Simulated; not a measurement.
Values are calculated unless marked as measured or tabulated.
Ionisation of Fm3+, [Rn] 5f11, to Fm4+, [Rn] 5f10, under several functionals. Scalar-relativistic Kohn-Sham, spin-polarised, spherical densities, finite nucleus; open shells are filled with parallel spins first (spin-orbit coupling, left out, can overturn this in heavy ions); a radial shooting solver on a logarithmic mesh with Libxc functionals.

| functional | E(Fm3+) (hartree) | Exc (hartree) | IE (eV) | -e(HOMO) (eV) | <r> HOMO (bohr) | IE error (eV) |
|---|---|---|---|---|---|---|
| MS2 meta-GGA | -34690.5905 | -547.2418 | 41.899 | 33.838 | 1.067 | +2.599 |
| LDA (Slater exchange, Perdew-Zunger correlation) | -34674.4526 | -533.0273 | 42.319 | 34.229 | 1.067 | +3.019 |
| exchange-only B88 | -34687.0175 | -545.3245 | 40.409 | 32.399 | 1.071 | +1.109 |
| AM05 | -34675.3982 | -534.0082 | 42.044 | 33.954 | 1.066 | +2.744 |
| SOGGA | -34682.2761 | -540.7531 | 41.894 | 33.816 | 1.067 | +2.594 |
| BP86 | -34694.2305 | -552.5959 | 42.064 | 33.985 | 1.066 | +2.764 |
| r2SCAN | -34695.2651 | -549.6462 | 41.519 | 33.502 | 1.067 | +2.219 |
| OLYP | -34701.8848 | -560.6612 | 42.247 | 34.130 | 1.062 | +2.947 |
| exchange-only r2SCAN | -34688.9040 | -543.1983 | 39.835 | 31.883 | 1.070 | +0.535 |
| XLYP | -34694.0107 | -552.3335 | 41.758 | 33.703 | 1.069 | +2.458 |
| RPBE | -34691.9833 | -550.3998 | 41.882 | 33.808 | 1.067 | +2.582 |

NIST Atomic Spectra Database: 39.3 eV (semi-empirical). Closest: exchange-only r2SCAN. The Delta-SCF values span 2.48 eV, the total energies 27.43 hartree. The highest occupied level is 5f. Open shells are spherical and high-spin; term and fine-structure splittings are not resolved. Spin-orbit splitting is averaged out at the scalar-relativistic level.

Cost: 22 timed runs behind this took 0.29 to 0.35 s of wall time each (median 0.32 s), on one thread (processor not recorded).
